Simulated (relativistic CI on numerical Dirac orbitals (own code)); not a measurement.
## Ac³⁹⁺: q coefficients and field-shift factors

Method of calculation: Dirac-Coulomb-Breit CI, separate exchange-only KLI orbitals for each configuration, derivatives by finite differences, unscaled Slater integrals, QED left out (own radial code, finite nucleus).

Configurations in the expansion (outside the closed core [Ar] 3d10 4p6 4d10): 4s²4f⁴, 4s²4f³5s, 4s²4f³5p, 4s²4f²5s², 4s²4f²5s5p, 4s4f³5s², 4f⁴5s². Levels of other configurations are missing.

With x = (α/α₀)² − 1 an excitation energy changes as ω = ω₀ + qx; K = 2q/ω₀ is the relative enhancement. Terms are leading LS components, so labels can repeat. The field-shift factor is F = δν/δ⟨r²⟩ for the transition from the lowest level.

Lowest level 4s²4f⁴ ⁵I4.

```tsv
Level	ω₀ (cm⁻¹)	q (cm⁻¹)	K	F (GHz/fm²)
4s²4f⁴ ³F2	49082.7	-8784	-0.358	0.252
4s²4f⁴ ⁵I5	65157.0	80300	2.46	6.78
4s²4f⁴ ⁵I4	97609.6	66670	1.37	6.41
4s²4f⁴ ⁵I6	97906.6	92060	1.88	8.24
4s²4f⁴ ⁵F1	104064.8	75900	1.46	7.13
4s²4f⁴ ³K7	110147.0	81820	1.49	7.79
4s²4f⁴ ³G3	116325.9	75350	1.3	7.35
4s²4f⁴ ³K8	117484.7	74690	1.27	7.47
4s²4f⁴ ⁵G2	120336.8	74480	1.24	7.36
4s²4f⁴ ⁵G3	125470.3	75990	1.21	7.54
4s²4f⁴ ⁵S2	131593.9	83600	1.27	8.2
4s²4f⁴ ³P0	138032.8	1797	0.026	2.64
4s²4f⁴ ³G5	147186.1	85900	1.17	8.68
```

At this charge energies of transitions that change n are usually good to better than 1 %, and those within a shell (Δn = 0) to a few per cent. Terms inside the open d or f shell come out 10 to 20 % too wide with unscaled integrals.
